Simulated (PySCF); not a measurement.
Structure with atom numbers: `[N:1]#[C:2][C:3]([F:4])([F:5])[BH2-:6][NH3+:7]`. Each H is labelled by its parent atom.

Geometry: PBE0-D3(BJ)/def2-SVP; GIAO shifts from PySCF 2.14, gas phase, non-relativistic, averaged over equivalent atoms.

At PBE0/pcSseg-0 (73 basis functions, 4.2 s wall time on 1 thread of an Intel Xeon 6975P-C, shared host):
| atoms | δ (ppm) |
| --- | --- |
| N1 | 327.7 |
| N7 | 24.9 |
| C3 | 134.1 |
| C2 | 133.3 |
| F4/F5 | -151.7 |
| B6 | -18.4 |
| H(B6) | 3.39 |
| H(N7) | 2.49 |

Chemical shifts δ = σref − σ; ¹⁵N (266.02 ppm) against NH3; ¹³C (193.52 ppm), ¹H (32.83 ppm) against TMS; ¹⁹F (178.37 ppm) vs CFCl3; ¹¹B (104.89 ppm) vs BF3·OEt2, all at this level.

Estimate the result of repeating the calculation with PBE0/IGLO-III.

Results:


```csv
atoms,δ at PBE0/IGLO-III,change
N1,308.8,-18.9
N7,27.5,+2.6
C3,126.6,-7.5
C2,121.9,-11.4
F4/F5,-125.6,+26.1
B6,-19.2,-0.8
H(B6),2.27,-1.12
H(N7),2.90,+0.41
```

Chemical shifts δ = σref − σ; ¹⁵N (260.55 ppm) against NH3; ¹³C (183.78 ppm) and ¹H (31.37 ppm) against TMS; ¹⁹F (174.63 ppm) vs CFCl3; BF3·OEt2 for ¹¹B (99.94 ppm), all at this level.

The largest change is at F4/F5 (fluorine of a CF2 group). Cost: 295 basis functions, 29 s wall time on 1 thread of an Intel Xeon 6975P-C, shared host.

A carbon bonded to boron is broadened by the quadrupolar boron nucleus and is often missing from a measured spectrum. Unscaled 19F shifts against computed CFCl3 carry errors that often reach 10 to 50 ppm. Experimental scales use liquid or dissolved standards, which lie at an offset from isolated NH3 (liquid NH3: subtract about 20 ppm). Unscaled 15N shifts of sp2 nitrogen often come out too high even then, by a few to some tens of ppm.
